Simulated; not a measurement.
Reaction (ligand exchange at a W–C bond): `[CH3][W](=[S])(=[S])[Cl]` + NH₃ → `[NH2][W](=[S])(=[S])[Cl]` + CH₄

Gas-phase electronic energies from the program, PBE0-D4/def2-TZVP geometries. CBS: MP2 limit from def2 TZ/QZ plus the TZ coupled-cluster correction, frozen cores. This one scheme is used for every species. Functionals use def2-TZVPP. HSE06 is defined as in plane-wave codes. Elements past krypton have def2 core potentials. For W outer-core shells are correlated without core-valence functions, which leaves a few kJ/mol of doubt a bond. One conformer a species, not always the lowest.

`[CH3][W](=[S])(=[S])[Cl]`:

Z-matrix (Å, degrees):
```
C
W 1 2.089
H 1 1.095 2 108.0
H 1 1.095 2 108.0 3 -119.0
H 1 1.091 2 112.9 3 120.5
S 2 2.113 1 104.3 3 -178.3
S 2 2.113 1 104.3 3 -62.8
Cl 2 2.250 1 110.1 3 59.5
```

NH₃:

Z-matrix (Å, degrees):
```
N
H 1 1.013
H 1 1.013 2 107.1
H 1 1.013 2 107.1 3 -114.5
```

`[NH2][W](=[S])(=[S])[Cl]`:

Cartesian coordinates in Å:
```
N 0.187 0.030 1.217
W -0.093 -0.010 -0.675
S -0.124 -2.040 -1.286
S -1.947 0.936 -1.078
Cl 1.578 1.088 -1.738
H -0.237 0.711 1.830
H 0.636 -0.714 1.731
```

CH₄:

```xyz
5

C     0.000    0.000    0.000
H     0.368    0.112   -1.020
H    -0.728    0.782    0.212
H     0.833    0.081    0.697
H    -0.473   -0.976    0.110
```

```
             level  ΔE (kJ/mol)  difference from CCSD(T)/CBS
            PBE-D4        -99.4                         -5.0
           BLYP-D4       -104.1                         -9.7
         r2SCAN-D4       -102.0                         -7.6
            B97M-V       -102.0                         -7.6
           PBE0-D4        -97.5                         -3.1
        r2SCAN0-D4        -99.0                         -4.6
          BHLYP-D4       -100.5                         -6.1
            r2SCAN       -102.2                         -7.8
             HSE06        -97.9                         -3.5
         CAM-B3LYP       -104.5                        -10.1
           LC-ωPBE       -101.0                         -6.6
     HF/def2-TZVPP        -99.4                         -5.0
   CCSD/def2-TZVPP        -92.8                          1.6
     HF/def2-QZVPP        -98.2                         -3.8
    MP2/def2-QZVPP        -95.3                         -0.9
SCS-MP2/def2-QZVPP        -95.9                         -1.5
       CCSD(T)/CBS        -94.4                            0
```

Largest T1 diagnostic among the species: 0.022, so the coupled-cluster value is less sure than usual.

At CCSD(T), def2-SVP lies −9.6 kJ/mol from the extrapolated value and def2-TZVPP −0.2 kJ/mol. Leaving LDA and LC-ωPBE aside and taking each functional with its dispersion term where it has one, the values, not all of them listed here, spread over 7.7 kJ/mol, from BLYP-D4 to PBE-QIDH.

CCSD(T)/CBS has its own doubt, a few kJ/mol and more with outer-core shells, so smaller differences from it don't rank the levels.

Wall-clock times of runs on species here (4 to 8 atoms): BLYP-D4/def2-TZVPP single point (4 runs), 0.25 to 2.9 s each; BHLYP-D4/def2-TZVPP single point (4 runs), 0.25 to 4.6 s each; r2SCAN-D4/def2-TZVPP single point (4 runs), 0.6 to 7.5 s each; B97M-V/def2-TZVPP single point (4 runs), 1 to 13 s each; PBE0-D4/def2-TZVP relaxation (4 runs), 0.85 to 34 s each; CCSD(T)/def2-TZVPP single point (4 runs), 0.55 s to 4.9 min each. They ran on 2 to 4 threads of AMD EPYC 7R13 or Arm Neoverse V2 (where recorded). Some hosts were shared, and the program was a development build.
